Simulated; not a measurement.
Results at the PBE0-D4/def2-TZVP geometry: LUMO energy (PBE0/def2-TZVPP) -1.95 eV; HOMO energy (B3LYP/def2-TZVPP) -7.30 eV; HOMO energy (PBE0/def2-TZVPP) -7.48 eV.

Each molecule was computed in one conformer, which needn't be the lowest.

(1) Which molecule gave them?
A. `SB1CO1`
B. `N[SiH](F)/N=C/O`
C. `BC1BOCO1`
D. `BB1OCC1O`

Results:

(1) D. The others give `N[SiH](F)/N=C/O`: -0.25, -7.42, -7.66; `BC1BOCO1`: -1.47, -7.50, -7.73; `SB1CO1`: 0.10, -7.90, -8.16.

B3LYP here is the variant with VWN-RPA as its local correlation; programs differ in this.

Wall-clock time of a run on species here: PBE0-D4/def2-TZVP vibrational analysis, 62 s. It ran on 2 threads of Arm Neoverse V2. Shared host; development build.
